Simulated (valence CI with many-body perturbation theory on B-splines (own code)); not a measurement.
Results of a calculation; reference values are marked as such.
Sensitivity of CI+MBPT for Ba¹⁷⁺

Level of theory: valence CI with perturbative core correlation (CI+MBPT): three valence electrons over a frozen Dirac-Fock core [Kr], radial functions for each j: 6 s, 6 p, 5 d, 5 f, 1 g, with the one-electron correlation potential Σ1 (screened to all orders), the two-electron term Σ2, the three-electron term Σ3, Breit, model QED; selected single and double excitations, second order for the rest, scaled by the run's own slope (own B-spline code, finite nucleus).

No measured levels were compared; by estimate terms of the open shell hold to 2 to 4 % of their energy, and close levels can change places. Only levels of the ground parity were solved; by the run's estimate the other parity begins above the list, which can be wrong where configurations are misplaced.

The reference run has the lowest level 4d3 4F_3/2 and an ionisation energy of 455.690 eV. Its largest variational space holds 2756 state functions.

Names give the largest LS component (configuration and term), which can be under half, so a name can repeat, a term be missing and a line seem to break the LS rules; names also repeat where a configuration has a term twice. Letters in brackets count levels of one name in rising energy.

Changed runs:
A. logarithmic knot step 0.27 → 0.2
B. highest l in the core sums 6 → 7; cutoff of virtual states (hartree) 6272 → 22000
C. correlating orbitals by l 3 3 3 3 1 → 4 4 0 0 0
D. start configuration 4d3 → 4s3 (bad on purpose)

Excitation energies of the reference run in cm⁻¹, and shifts in cm⁻¹:

```tsv
Level	Reference	A	B	C
4d3 4F_5/2	15679	+0.1	-2.2	-172
4d3 4F_7/2	27361	+0.2	-2.8	-52
4d3 4P_3/2	33548	+0.2	-0.4	+590
4d3 4F_9/2	34166	+0.2	-2.1	+255
4d3 4P_1/2	38850	+0.3	-1.1	+515
4d3 2G_7/2	53510	+0.3	-2.4	+575
4d3 2H_9/2	55652	+0.4	-3.1	+476
4d3 4P_5/2	57040	+0.4	-2.6	+401
4d3 2D_3/2 [a]	65462	+0.4	-2.5	+641
4d3 2P_1/2	69561	+0.4	-2.5	+969
4d3 2H_11/2	73495	+0.5	-2.8	+926
4d3 2D_5/2 [a]	80075	+0.4	-2.4	+928
Ionisation energy (eV)	455.690	+0.0022	-0.021	-0.019
```

Run D: It gave no result: a shell was given more electrons than it holds. The program said: "a valence shell holds more than 4l+2 electrons".

Timing: 4 of the runs behind this took 25 to 48 s of wall time each, on one thread of Intel Xeon Platinum 8488C (Sapphire Rapids). The hosts were shared with other jobs.
